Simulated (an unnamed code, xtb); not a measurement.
One start relaxed at several levels (xtb for GFN2-xTB, else the unnamed code in def2-TZVP; the unnamed code runs restricted): C2H10OSi2 (intended: SMILES C[SiH2]C[SiH2]O), torsions set: C1-Si2-C3-Si4 = 180 deg, Si2-C3-Si4-O5 = 0 deg, H6-C1-Si2-C3 = 180 deg.

```xyz
15

C      0.2705    -0.0353     2.4920
Si    -0.0340     0.5556     0.7483
C      0.0090    -0.9035    -0.4166
Si    -0.2948    -0.3247    -2.1668
O     -0.5236     1.3765    -2.1868
H      0.2453     0.8307     3.1849
H      1.2644    -0.5250     2.5476
H     -0.5169    -0.7619     2.7783
H      1.0111     1.5183     0.3701
H     -1.3514     1.2045     0.6757
H      1.0017    -1.3949    -0.3570
H     -0.7793    -1.6281    -0.1270
H      0.8652    -0.6722    -3.0007
H     -1.4936    -0.9873    -2.7018
H      0.3266     1.7476    -1.8403
```
Charge 0, spin multiplicity 1.

Bonds are judged by distance (1.2 times the sum of covalent radii, 1.32 for bridging hydrogen, 1.5 where pieces are held stiffly; atoms across a flat four-ring of two O, N, S or halogen bridges, and doubly bridged s-block atoms, are not joined).

```tsv
level	first stationary point	lowering from it (kcal/mol)	final structure	point group	C–Si bonds (Å)	O–Si bonds (Å)	C–H bonds (Å)	lowest mode (cm⁻¹)	rough cost (core-s, shared machine)
GFN2-xTB	minimum	0.0	same bonds	C1	1.899 to 1.900	1.626	1.085 to 1.092	38	-
PBE	minimum	0.0	same bonds	C1	1.879 to 1.885	1.669	1.100 to 1.104	38	1000
PBE0	minimum	0.0	same bonds	C1	?	?	?	39	2000
```

Estimate the withheld PBE0 entries.


- PBE0, C–Si bonds (Å): 1.867 to 1.873
- PBE0, O–Si bonds (Å): 1.650
- PBE0, C–H bonds (Å): 1.093 to 1.097

GFN2-xTB: Another start of this set ends 0.60 kcal/mol lower at this level (same bonds; that end against this one: another conformation, C–Si–C–Si torsions 58° against 177°; C1).
